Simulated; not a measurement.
`c1c[se]c(-c2ccc(-c3ccc(-c4ccc(-c5ccc[se]5)[se]4)[se]3)[se]2)c1`. Total charge 0; singlet. Geometry PBE-D4/def2-SVP; atoms count from 1.

Cartesian coordinates in Å:
```
C 3.786 1.607 -8.130
C 4.705 2.448 -7.537
Se 4.439 2.557 -5.691
C 2.985 1.356 -5.897
C 2.186 0.910 -4.782
C 1.103 0.030 -4.807
C 0.494 -0.239 -3.559
C 1.045 0.407 -2.451
C 0.651 0.336 -1.074
C 1.203 0.979 0.035
C 0.590 0.707 1.280
C -0.493 -0.173 1.253
C -1.309 -0.639 2.336
C -2.392 -1.518 2.302
C -3.008 -1.794 3.545
C -2.462 -1.156 4.657
C -2.864 -1.236 6.037
C -2.323 -0.597 7.149
C -2.951 -0.883 8.396
C -4.014 -1.758 8.325
Se -4.326 -2.326 6.572
Se -0.999 -0.072 4.122
Se -0.810 -0.747 -0.529
Se 2.503 1.488 -3.006
C 2.848 1.010 -7.240
H 3.782 1.414 -9.213
H 5.514 3.012 -8.017
H 0.750 -0.425 -5.743
H -0.367 -0.918 -3.460
H 2.064 1.657 -0.061
H 0.943 1.159 2.220
H -2.741 -1.967 1.360
H -3.870 -2.473 3.636
H -1.463 0.086 7.062
H -2.616 -0.440 9.345
H -4.644 -2.122 9.147
H 2.063 0.322 -7.583
```

Single mean-field runs in def2-TZVP are fitted with def2-universal-jkfit.

Question: Estimate the Mulliken populations of the heavy atoms from the PBE0/def2-TZVP orbitals of the program.

Answer: 
```tsv
atom	charge (e)
C1	-0.16
C2	-0.22
Se3	0.15
C4	-0.06
C5	0.08
C6	-0.20
C7	-0.14
C8	-0.04
C9	-0.03
C10	-0.15
C11	-0.16
C12	-0.01
C13	-0.04
C14	-0.17
C15	-0.14
C16	0.03
C17	-0.09
C18	-0.16
C19	-0.17
C20	-0.22
Se21	0.15
Se22	0.12
Se23	0.12
Se24	0.12
C25	-0.19
```
Mulliken values depend strongly on the basis.

Question: And the Mayer bond orders between heavy atoms (over 0.3)?

Answer: C1–C2 1.67 (1.38 Å); C1–C25 1.31 (1.42 Å); C2–Se3 1.18 (1.87 Å); Se3–C4 1.27 (1.90 Å); C4–C5 1.02 (1.44 Å); C4–C25 1.54 (1.39 Å); C5–C6 1.48 (1.40 Å); C5–Se24 1.21 (1.89 Å); C6–C7 1.33 (1.41 Å); C7–C8 1.40 (1.40 Å); C8–C9 1.09 (1.43 Å); C8–Se24 1.21 (1.90 Å); C9–C10 1.40 (1.40 Å); C9–Se23 1.22 (1.90 Å); C10–C11 1.33 (1.41 Å); C11–C12 1.41 (1.40 Å); C12–C13 1.09 (1.43 Å); C12–Se23 1.22 (1.90 Å); C13–C14 1.41 (1.39 Å); C13–Se22 1.22 (1.90 Å); C14–C15 1.32 (1.41 Å); C15–C16 1.43 (1.39 Å); C16–C17 1.05 (1.44 Å); C16–Se22 1.21 (1.90 Å); C17–C18 1.48 (1.39 Å); C17–Se21 1.27 (1.90 Å); C18–C19 1.30 (1.43 Å); C19–C20 1.68 (1.38 Å); C20–Se21 1.18 (1.87 Å).
